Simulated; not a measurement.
PBE against CCSD(T) for [TeCl]+. Each level is taken at its own relaxed geometries (where no basis is named, def2-TZVP with def2 ECPs; correlated levels with the program's default frozen cores; DFT functionals carry a dispersion term only where D3 is named).

The structure compared is the lowest at CCSD(T) among those that both levels reach and that pass the checks made (modes over 15 cm⁻¹, clear bonding, no singlet with degenerate open orbitals and, where defined, T1 under 0.022 for singlets or 0.03 for open shells and <S²> within 0.1 of the pure value). Its geometry at CCSD(T):

```xyz
2

Te    -0.6346    -0.6842    -0.6156
Cl     0.6346     0.6842     0.6156
```
Charge +1, spin multiplicity 3.

| quantity | PBE | r2SCAN | r2SCANh | B3LYP (VWN5) | CAM-B3LYP | MP2 | CCSD(T) |
|---|---|---|---|---|---|---|---|
| mean Cl–Te bond of the triplet (Å) | ? | 2.230 | 2.223 | 2.246 | 2.223 | 2.219 | 2.236 |
| highest mode of the triplet (cm⁻¹) | ? | 451 | 458 | 439 | 461 | 463 | 445 |

### Question
Estimate the withheld PBE values from the levels shown.

### Answer

- mean Cl–Te bond of the triplet (Å), PBE: 2.248
- highest mode of the triplet (cm⁻¹), PBE: 434

PBE − CCSD(T): mean Cl–Te bond of the triplet (Å) +0.012; highest mode of the triplet (cm⁻¹) -11.

Open shells are unrestricted. CCSD(T) started from a stationary point reached with r2SCANh/def2-TZVP with def2 ECPs; MP2 started from a stationary point reached with r2SCANh/def2-TZVP with def2 ECPs. Multiplicity 1 is left out (one determinant for a degenerate state at CCSD(T)). The multiplicity alone is fixed; the levels may sit in different spatial states. 

CCSD(T) is a level with limits of its own, so these are differences from it and not errors. Differences are taken before rounding.
Like structures have the same bonds, angles within 12° and torsions within 30°; open shells and d-metal species must also agree within 0.045 Å and 12 % in the top mode, and such a diatomic may not be both longer by over 0.015 Å and stiffer by over 3 % at one level, to screen out the grossest mismatches of electronic state.
Spin–orbit coupling is left out, which matters for heavy atoms.
CCSD(T): Frozen orbitals beyond the core potentials: 9.
Bonds are judged by distance (1.2 times the sum of covalent radii, 1.32 for bridging hydrogen, 1.5 where pieces are held stiffly; atoms across a flat four-ring of two O, N, S or halogen bridges, and doubly bridged s-block atoms, are not joined).
